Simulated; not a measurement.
CH6GeOSi (`[CH3][GeH]1[O][SiH2]1`). The species carries charge 0 and has multiplicity 1.

Cartesian coordinates in Å:
```
C 1.4818 -1.0043 0.0496
Ge 0.3909 0.6027 0.1313
O -0.9526 0.5010 -1.1989
Si -1.8660 0.6309 0.1720
H 0.8582 -1.8876 0.1816
H 2.2434 -0.9821 0.8308
H 1.9741 -1.0518 -0.9234
H 1.2185 1.8769 -0.1231
H -2.6698 1.8697 0.3322
H -2.6784 -0.5554 0.5478
```

Problem. List the harmonic frequencies (cm⁻¹, unscaled) at PBE0-D4/def2-TZVP. (Best estimate.)

Solution. The calculation gave: 100, 138, 171, 403, 429, 455, 599, 615, 653, 666, 758, 797, 866, 907, 976, 1257, 1447, 1450, 2125, 2213, 2226, 3062, 3152, 3169.

Problem. Is this a minimum?

Solution. Yes, all 24 modes are real.

Problem. Give the ideal-gas thermochemistry at 298.15 K and 1 bar (rigid rotor, harmonic oscillator; point group C1, symmetry number 1).

Solution. Zero-point energy 171.3 kJ/mol; H(298) − E = 191.1 kJ/mol; entropy 337.8 J/(mol·K), of which translation 170.0, rotation 110.0, vibration 57.8; G(298) − E = 90.4 kJ/mol. Modes under 100 cm⁻¹ are hindered rotations or soft bends, so the harmonic entropy is rough.

Problem. Rotational constants (cm⁻¹)?

Solution. 0.2914, 0.08049, 0.0776.

Wall-clock times of runs on this molecule (10 atoms): PBE0-D4/def2-TZVP relaxation, 23 s; PBE0-D4/def2-TZVP vibrational analysis, 94 s. They ran on 4 threads of virtual AMD Turin. The hosts were shared, and the program was a development build.
